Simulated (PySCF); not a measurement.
PySCF input for C₂H₈F₂Si₂, SMILES FC(F)C[SiH2][SiH3], HF/def2-TZVP. The structure is a stationary point at B3LYP-D3(BJ)/def2-SVP. This is a generated structure with no PubChem entry under its InChIKey; it may be hypothetical. Other conformers were not sampled.

```python
import numpy as np
from pyscf import gto, scf, dft, lo
from pyscf.data import radii
from pyscf.prop.polarizability import rks as pol

mol = gto.M(
    atom='''
    F    -2.51020137    1.29999021   -0.40069855
    C    -1.29065462    0.69615795   -0.43168843
    F    -1.35141652   -0.29336412   -1.37346568
    C    -0.94532306    0.11152154    0.91584786
    Si    0.61037795   -0.99425782    0.92345300
    Si    2.37319951    0.05496619   -0.22756749
    H    -0.55663877    1.44424767   -0.78342319
    H    -1.80769267   -0.48377356    1.26014811
    H    -0.80813990    0.93447496    1.63566446
    H     0.31097408   -2.31533726    0.30276961
    H     1.00086772   -1.21918294    2.34701229
    H     2.63383864    1.40192963    0.36564100
    H     3.62228409   -0.75689894   -0.14513480
    H     2.00484934    0.23891133   -1.66255285
    ''',
    basis='def2-TZVP',
    charge=0,
    spin=0,
    max_memory=1600,
    verbose=4,
)
mf = scf.RHF(mol).density_fit(auxbasis='def2-universal-jkfit')
mf.conv_tol = 1e-10
mf.max_cycle = 100
mf.kernel()
mf.analyze()

dm = mf.make_rdm1()
dma, dmb = (dm[0], dm[1]) if dm.ndim == 3 else (dm / 2, dm / 2)
S, Zs, sl = mol.intor('int1e_ovlp'), mol.atom_charges(), mol.aoslice_by_atom()[:, 2:]
def atom_sum(d, blocks=sl):
    return np.array([d[p0:p1].sum() for p0, p1 in blocks])
pop = {'Mulliken': (atom_sum(np.diag(dma @ S)), atom_sum(np.diag(dmb @ S)))}
for name, c in (('lowdin', lo.orth_ao(mol, 'lowdin', pre_orth_ao=None)), ('meta_lowdin', lo.orth_ao(mol, 'meta_lowdin'))):
    c = S @ c
    pop[name] = (atom_sum(np.diag(c.T @ dma @ c)), atom_sum(np.diag(c.T @ dmb @ c)))
orbo = mf.mo_coeff[:, mf.mo_occ > 0]
c = S @ lo.vec_lowdin(lo.iao.iao(mol, orbo), S)
ref = lo.iao.reference_mol(mol).aoslice_by_atom()[:, 2:]
pop['IAO'] = (atom_sum(np.diag(c.T @ dma @ c), ref), atom_sum(np.diag(c.T @ dmb @ c), ref))
for name, (a, b) in pop.items():
    print(name, 'charges', (Zs - a - b).round(4), 'spin', (a - b).round(4))
PS, RS = (dma + dmb) @ S, (dma - dmb) @ S
mayer = np.array([[(PS[a:b, c:d] * PS[c:d, a:b].T + RS[a:b, c:d] * RS[c:d, a:b].T).sum() for c, d in sl] for a, b in sl])
c = S @ lo.orth_ao(mol, 'lowdin', pre_orth_ao=None)
wa, wb = c.T @ dma @ c, c.T @ dmb @ c
wiberg = np.array([[2 * (wa[a:b, e:f]**2 + wb[a:b, e:f]**2).sum() for e, f in sl] for a, b in sl])
for i in range(mol.natm):
    for j in range(i):
        if max(mayer[i, j], wiberg[i, j]) > 0.1:
            print(f'bond order {mol.atom_symbol(j)}{j + 1}-{mol.atom_symbol(i)}{i + 1}: Mayer {mayer[i, j]:.3f}, Wiberg (Lowdin) {wiberg[i, j]:.3f}')
# multipoles about the centre of nuclear charge
Zn = np.array([gto.charge(mol.atom_pure_symbol(i)) for i in range(mol.natm)])
O = Zn @ mol.atom_coords() / Zn.sum()
R = mol.atom_coords() - O
with mol.with_common_orig(O):
    r, rr = mol.intor('int1e_r'), mol.intor('int1e_rr').reshape(3, 3, mol.nao, mol.nao)
dip = (Zs @ R - np.einsum('xij,ij->x', r, dma + dmb)) * 2.541746473
q2 = np.einsum('a,ax,ay->xy', Zs, R, R) - np.einsum('xyij,ij->xy', rr, dma + dmb)
quad = (1.5 * q2 - 0.5 * np.trace(q2) * np.eye(3)) * 1.3450342
print('dipole / D', dip.round(4), 'traceless quadrupole (Buckingham) / D A', quad.round(4))
# charges fitted to the electrostatic potential on shells of 1.4 to 2.0 van der Waals radii
rv = radii.VDW[Zn]
leb = dft.LebedevGrid.MakeAngularGrid(50)[:, :3]
pts = np.vstack([p for s in (1.4, 1.6, 1.8, 2.0) for i in range(mol.natm) for p in [mol.atom_coord(i) + s * rv[i] * leb]
                 for p in [p[(np.linalg.norm(p[:, None] - mol.atom_coords(), axis=2) >= s * rv - 1e-6).all(1)]]])
A = 1 / np.linalg.norm(pts[:, None] - mol.atom_coords(), axis=2)
V = A @ Zs - np.hstack([np.einsum('gij,ij->g', mol.intor('int1e_grids', grids=p), dma + dmb) for p in np.array_split(pts, 40)])
n = mol.natm
esp = np.linalg.solve(np.block([[A.T @ A, np.ones((n, 1))], [np.ones((1, n)), np.zeros((1, 1))]]), np.r_[A.T @ V, mol.charge])[:n]
print('ESP charges', esp.round(4))
p = pol.Polarizability(mf)
p.max_cycle_cphf = 60
try:
    alpha = p.polarizability()
except RuntimeError as err:
    print('polarisability failed:', err)
```

Output:

```
[...]
MO #221 energy= 7.41302795478368   occ= 0
MO #222 energy= 7.42673766531353   occ= 0
MO #223 energy= 7.4869063685235    occ= 0
MO #224 energy= 7.5706004382804    occ= 0
MO #225 energy= 7.61654216102495   occ= 0
MO #226 energy= 7.75975701237735   occ= 0
MO #227 energy= 7.78093734937522   occ= 0
MO #228 energy= 7.84325511465039   occ= 0
MO #229 energy= 7.89183237329463   occ= 0
MO #230 energy= 8.04467216499122   occ= 0
MO #231 energy= 8.91780597677275   occ= 0
MO #232 energy= 8.97827418945375   occ= 0
MO #233 energy= 9.02231983822702   occ= 0
MO #234 energy= 9.05808585922658   occ= 0
MO #235 energy= 9.31880191369206   occ= 0
MO #236 energy= 9.41124720670209   occ= 0
MO #237 energy= 9.45589506414937   occ= 0
MO #238 energy= 9.56392126773789   occ= 0
MO #239 energy= 9.60206258994553   occ= 0
MO #240 energy= 9.64410450869489   occ= 0
MO #241 energy= 11.1678316760803   occ= 0
MO #242 energy= 11.5660004656869   occ= 0
MO #243 energy= 23.3777177887839   occ= 0
MO #244 energy= 23.5699270280692   occ= 0
MO #245 energy= 58.9852180560753   occ= 0
MO #246 energy= 59.0256550995767   occ= 0
 ** Mulliken pop on meta-lowdin orthogonal AOs  **
 ** Mulliken pop  **
pop of  0 F 1s            1.99999
pop of  0 F 2s            1.83993
pop of  0 F 3s            0.00400
pop of  0 F 4s            0.00085
pop of  0 F 5s            0.00002
pop of  0 F 2px           1.63742
pop of  0 F 2py           1.88541
pop of  0 F 2pz           1.96186
pop of  0 F 3px           0.00158
pop of  0 F 3py           0.00299
pop of  0 F 3pz           0.00353
pop of  0 F 4px           0.00121
pop of  0 F 4py           0.00099
pop of  0 F 4pz           0.00094
pop of  0 F 3dxy          0.00306
pop of  0 F 3dyz          0.00023
pop of  0 F 3dz^2         0.00131
pop of  0 F 3dxz          0.00109
pop of  0 F 3dx2-y2       0.00219
pop of  0 F 4dxy          0.00030
pop of  0 F 4dyz          0.00003
pop of  0 F 4dz^2         0.00012
pop of  0 F 4dxz          0.00013
pop of  0 F 4dx2-y2       0.00022
pop of  0 F 4f-3          0.00015
pop of  0 F 4f-2          0.00003
pop of  0 F 4f-1          0.00002
pop of  0 F 4f+0          0.00003
pop of  0 F 4f+1          0.00007
pop of  0 F 4f+2          0.00002
pop of  0 F 4f+3          0.00007
pop of  1 C 1s            1.99999
pop of  1 C 2s            0.92968
pop of  1 C 3s            0.00675
pop of  1 C 4s            0.00037
pop of  1 C 5s            0.00015
pop of  1 C 2px           0.76177
pop of  1 C 2py           0.80527
pop of  1 C 2pz           0.86549
pop of  1 C 3px           0.00827
pop of  1 C 3py           0.00903
pop of  1 C 3pz           0.00873
pop of  1 C 4px           0.00064
pop of  1 C 4py           0.00074
pop of  1 C 4pz           0.00034
pop of  1 C 3dxy          0.00617
pop of  1 C 3dyz          0.00458
pop of  1 C 3dz^2         0.00451
pop of  1 C 3dxz          0.00360
pop of  1 C 3dx2-y2       0.00407
pop of  1 C 4dxy          0.00042
pop of  1 C 4dyz          0.00055
pop of  1 C 4dz^2         0.00040
pop of  1 C 4dxz          0.00020
pop of  1 C 4dx2-y2       0.00023
pop of  1 C 4f-3          0.00065
pop of  1 C 4f-2          0.00060
pop of  1 C 4f-1          0.00084
pop of  1 C 4f+0          0.00051
pop of  1 C 4f+1          0.00018
pop of  1 C 4f+2          0.00019
pop of  1 C 4f+3          0.00048
pop of  2 F 1s            1.99999
pop of  2 F 2s            1.84241
pop of  2 F 3s            0.00390
pop of  2 F 4s            0.00085
pop of  2 F 5s            0.00003
pop of  2 F 2px           1.95492
pop of  2 F 2py           1.75436
pop of  2 F 2pz           1.77991
pop of  2 F 3px           0.00302
pop of  2 F 3py           0.00273
pop of  2 F 3pz           0.00231
pop of  2 F 4px           0.00095
pop of  2 F 4py           0.00122
pop of  2 F 4pz           0.00106
pop of  2 F 3dxy          0.00064
pop of  2 F 3dyz          0.00380
pop of  2 F 3dz^2         0.00117
pop of  2 F 3dxz          0.00075
pop of  2 F 3dx2-y2       0.00138
pop of  2 F 4dxy          0.00007
pop of  2 F 4dyz          0.00035
pop of  2 F 4dz^2         0.00013
pop of  2 F 4dxz          0.00010
pop of  2 F 4dx2-y2       0.00014
pop of  2 F 4f-3          0.00003
pop of  2 F 4f-2          0.00004
pop of  2 F 4f-1          0.00011
pop of  2 F 4f+0          0.00003
pop of  2 F 4f+1          0.00001
pop of  2 F 4f+2          0.00012
pop of  2 F 4f+3          0.00002
pop of  3 C 1s            1.99999
pop of  3 C 2s            1.06109
pop of  3 C 3s            0.00191
pop of  3 C 4s            0.00291
pop of  3 C 5s            0.00017
pop of  3 C 2px           1.19391
pop of  3 C 2py           1.13418
pop of  3 C 2pz           1.02839
pop of  3 C 3px           0.00269
pop of  3 C 3py           0.00233
pop of  3 C 3pz           0.00312
pop of  3 C 4px           0.00173
pop of  3 C 4py           0.00146
pop of  3 C 4pz           0.00056
pop of  3 C 3dxy          0.00268
pop of  3 C 3dyz          0.00206
pop of  3 C 3dz^2         0.00273
pop of  3 C 3dxz          0.00061
pop of  3 C 3dx2-y2       0.00087
pop of  3 C 4dxy          0.00035
pop of  3 C 4dyz          0.00052
pop of  3 C 4dz^2         0.00027
pop of  3 C 4dxz          0.00049
pop of  3 C 4dx2-y2       0.00047
pop of  3 C 4f-3          0.00077
pop of  3 C 4f-2          0.00043
pop of  3 C 4f-1          0.00080
pop of  3 C 4f+0          0.00042
pop of  3 C 4f+1          0.00011
pop of  3 C 4f+2          0.00013
pop of  3 C 4f+3          0.00006
pop of  4 Si 1s           2.00000
pop of  4 Si 2s           1.99992
pop of  4 Si 3s           1.04318
pop of  4 Si 4s           0.00208
pop of  4 Si 5s           0.00012
pop of  4 Si 2px          1.99999
pop of  4 Si 2py          1.99999
pop of  4 Si 2pz          1.99999
pop of  4 Si 3px          0.75278
pop of  4 Si 3py          0.78497
pop of  4 Si 3pz          0.82080
pop of  4 Si 4px          0.00802
pop of  4 Si 4py          0.00736
pop of  4 Si 4pz          0.00728
pop of  4 Si 5px          0.00056
pop of  4 Si 5py          0.00029
pop of  4 Si 5pz          0.00022
pop of  4 Si 6px          0.00001
pop of  4 Si 6py          0.00001
pop of  4 Si 6pz          0.00001
pop of  4 Si 3dxy         0.01180
pop of  4 Si 3dyz         0.00833
pop of  4 Si 3dz^2        0.00952
pop of  4 Si 3dxz         0.00797
pop of  4 Si 3dx2-y2      0.00507
pop of  4 Si 4dxy         0.00149
pop of  4 Si 4dyz         0.00133
pop of  4 Si 4dz^2        0.00223
pop of  4 Si 4dxz         0.00132
pop of  4 Si 4dx2-y2      0.00200
pop of  4 Si 4f-3         0.00098
pop of  4 Si 4f-2         0.00046
pop of  4 Si 4f-1         0.00011
pop of  4 Si 4f+0         0.00106
pop of  4 Si 4f+1         0.00048
pop of  4 Si 4f+2         0.00025
pop of  4 Si 4f+3         0.00018
pop of  5 Si 1s           2.00000
pop of  5 Si 2s           1.99993
pop of  5 Si 3s           1.07284
pop of  5 Si 4s           0.00211
pop of  5 Si 5s           0.00012
pop of  5 Si 2px          1.99999
pop of  5 Si 2py          1.99999
pop of  5 Si 2pz          1.99999
pop of  5 Si 3px          0.85805
pop of  5 Si 3py          0.81800
pop of  5 Si 3pz          0.82193
pop of  5 Si 4px          0.00752
pop of  5 Si 4py          0.00810
pop of  5 Si 4pz          0.00852
pop of  5 Si 5px          0.00023
pop of  5 Si 5py          0.00024
pop of  5 Si 5pz          0.00020
pop of  5 Si 6px          0.00001
pop of  5 Si 6py          0.00001
pop of  5 Si 6pz          0.00001
pop of  5 Si 3dxy         0.01107
pop of  5 Si 3dyz         0.00767
pop of  5 Si 3dz^2        0.00927
pop of  5 Si 3dxz         0.00926
pop of  5 Si 3dx2-y2      0.00647
pop of  5 Si 4dxy         0.00177
pop of  5 Si 4dyz         0.00074
pop of  5 Si 4dz^2        0.00248
pop of  5 Si 4dxz         0.00057
pop of  5 Si 4dx2-y2      0.00156
pop of  5 Si 4f-3         0.00109
pop of  5 Si 4f-2         0.00046
pop of  5 Si 4f-1         0.00006
pop of  5 Si 4f+0         0.00105
pop of  5 Si 4f+1         0.00048
pop of  5 Si 4f+2         0.00014
pop of  5 Si 4f+3         0.00009
pop of  6 H 1s            0.89234
pop of  6 H 2s            0.00744
pop of  6 H 3s            0.00270
pop of  6 H 2px           0.00095
pop of  6 H 2py           0.00125
pop of  6 H 2pz           0.00049
pop of  7 H 1s            0.87240
pop of  7 H 2s            0.00502
pop of  7 H 3s            0.00198
pop of  7 H 2px           0.00076
pop of  7 H 2py           0.00031
pop of  7 H 2pz           0.00017
pop of  8 H 1s            0.87785
pop of  8 H 2s            0.00439
pop of  8 H 3s            0.00184
pop of  8 H 2px           0.00004
pop of  8 H 2py           0.00060
pop of  8 H 2pz           0.00068
pop of  9 H 1s            1.11427
pop of  9 H 2s            0.00312
pop of  9 H 3s            0.00073
pop of  9 H 2px           0.00032
pop of  9 H 2py           0.00380
pop of  9 H 2pz           0.00093
pop of  10 H 1s           1.12108
pop of  10 H 2s           0.00277
pop of  10 H 3s           0.00077
pop of  10 H 2px          0.00035
pop of  10 H 2py          0.00022
pop of  10 H 2pz          0.00430
pop of  11 H 1s           1.11766
pop of  11 H 2s           0.00262
pop of  11 H 3s           0.00092
pop of  11 H 2px          0.00026
pop of  11 H 2py          0.00396
pop of  11 H 2pz          0.00076
pop of  12 H 1s           1.10711
pop of  12 H 2s           0.00293
pop of  12 H 3s           0.00070
pop of  12 H 2px          0.00344
pop of  12 H 2py          0.00140
pop of  12 H 2pz          0.00009
pop of  13 H 1s           1.11144
pop of  13 H 2s           0.00284
pop of  13 H 3s           0.00085
pop of  13 H 2px          0.00031
pop of  13 H 2py          0.00014
pop of  13 H 2pz          0.00461
 [note: PySCF takes these on meta-Lowdin orbitals]
 ** Mulliken atomic charges  **
charge of    0F =     -0.34981
charge of    1C =      0.57462
charge of    2F =     -0.35655
charge of    3C =     -0.44819
charge of    4Si =      0.51783
charge of    5Si =      0.34799
charge of    6H =      0.09484
charge of    7H =      0.11937
charge of    8H =      0.11460
charge of    9H =     -0.12317
charge of   10H =     -0.12949
charge of   11H =     -0.12618
charge of   12H =     -0.11567
charge of   13H =     -0.12020
Dipole moment(X, Y, Z, Debye):  1.42029,  0.32171,  1.57168
Mulliken charges [-0.2779  0.4209 -0.2844 -0.3532  0.2579  0.0967  0.0793  0.1272  0.1278
 -0.0331 -0.0449 -0.0445 -0.0401 -0.0316] spin [0. 0. 0. 0. 0. 0. 0. 0. 0. 0. 0. 0. 0. 0.]
lowdin charges [ 0.0889 -0.3989  0.0849 -0.3657  0.2382  0.1731  0.1203  0.1469  0.1449
 -0.0393 -0.042  -0.0528 -0.05   -0.0485] spin [0. 0. 0. 0. 0. 0. 0. 0. 0. 0. 0. 0. 0. 0.]
meta_lowdin charges [-0.3498  0.5746 -0.3565 -0.4482  0.5178  0.348   0.0948  0.1194  0.1146
 -0.1232 -0.1295 -0.1262 -0.1157 -0.1202] spin [0. 0. 0. 0. 0. 0. 0. 0. 0. 0. 0. 0. 0. 0.]
IAO charges [-0.3585  0.5683 -0.3644 -0.5599  0.6286  0.4503  0.1227  0.149   0.1435
 -0.1552 -0.1619 -0.1604 -0.1481 -0.1541] spin [0. 0. 0. 0. 0. 0. 0. 0. 0. 0. 0. 0. 0. 0.]
bond order F1-C2: Mayer 0.968, Wiberg (Lowdin) 1.655
bond order C2-F3: Mayer 0.947, Wiberg (Lowdin) 1.631
bond order F1-C4: Mayer -0.016, Wiberg (Lowdin) 0.101
bond order C2-C4: Mayer 1.017, Wiberg (Lowdin) 1.265
bond order C2-Si5: Mayer 0.023, Wiberg (Lowdin) 0.150
bond order C4-Si5: Mayer 0.923, Wiberg (Lowdin) 1.088
bond order Si5-Si6: Mayer 0.972, Wiberg (Lowdin) 1.107
bond order C2-H7: Mayer 1.004, Wiberg (Lowdin) 0.875
bond order C4-H8: Mayer 0.944, Wiberg (Lowdin) 0.841
bond order C4-H9: Mayer 0.955, Wiberg (Lowdin) 0.845
bond order Si5-H10: Mayer 0.967, Wiberg (Lowdin) 0.932
bond order Si5-H11: Mayer 0.966, Wiberg (Lowdin) 0.927
bond order Si6-H12: Mayer 0.957, Wiberg (Lowdin) 0.964
bond order Si6-H13: Mayer 0.970, Wiberg (Lowdin) 0.966
bond order Si6-H14: Mayer 0.961, Wiberg (Lowdin) 0.964
dipole / D [1.4203 0.3217 1.5717] traceless quadrupole (Buckingham) / D A [[-5.2617  2.3378 -4.3248]
 [ 2.3378  3.2491 -0.6341]
 [-4.3248 -0.6341  2.0127]]
ESP charges [-0.2947  0.5362 -0.2649 -0.4304  0.3156  0.1643  0.0529  0.1718  0.1271
 -0.0839 -0.0968 -0.0709 -0.0571 -0.069 ]
Isotropic polarizability 76.0800515451
Polarizability anisotropy 12.1549800127
```

The run converged. Polarizabilities are in bohr³. The anisotropy PySCF prints uses only the diagonal elements of the tensor in the input axes; the off-diagonal elements here (xy −0.26, xz −3.52, yz −3.29) make the true, rotation-invariant anisotropy larger.

Cost: about 50 core-seconds (a rough figure).
